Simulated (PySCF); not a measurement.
Al(H)(Cl)(Et) (C₂H₆AlCl), SMILES [AlH]([Cl])[CH2]C. Heavy atoms are numbered as in [AlH:1]([Cl:3])[CH2:4][CH3:5]. Hydrogens are named by the atom that carries them.

The structure is a stationary point at PBE0-D3(BJ)/def2-SVP. The structure was generated by enumeration; whether it is a known compound was not checked. The values are those of a single conformer.

These are PBE0/def2-TZVP (PySCF) values and carry that method's errors.

ESP charges are fitted to the potential on shells at 1.4 to 2.0 van der Waals radii. Atomic charges (e), one atom of each kind:

```
atom         IAO  ESP fit  meta-Löwdin  Löwdin  Mulliken
---------  -----  -------  -----------  ------  --------
Al1 (AlH)   0.91     0.67         0.74   -0.04      0.51
H on Al1   -0.21    -0.24        -0.14   -0.11     -0.09
Cl3        -0.37    -0.33        -0.35    0.26     -0.28
C4 (CH2)   -0.64    -0.01        -0.50   -0.45     -0.42
C5 (CH3)   -0.41    -0.15        -0.33   -0.34     -0.36
H on C4     0.15    -0.02         0.13    0.16      0.14
H on C5     0.14     0.03         0.11    0.12      0.12
```
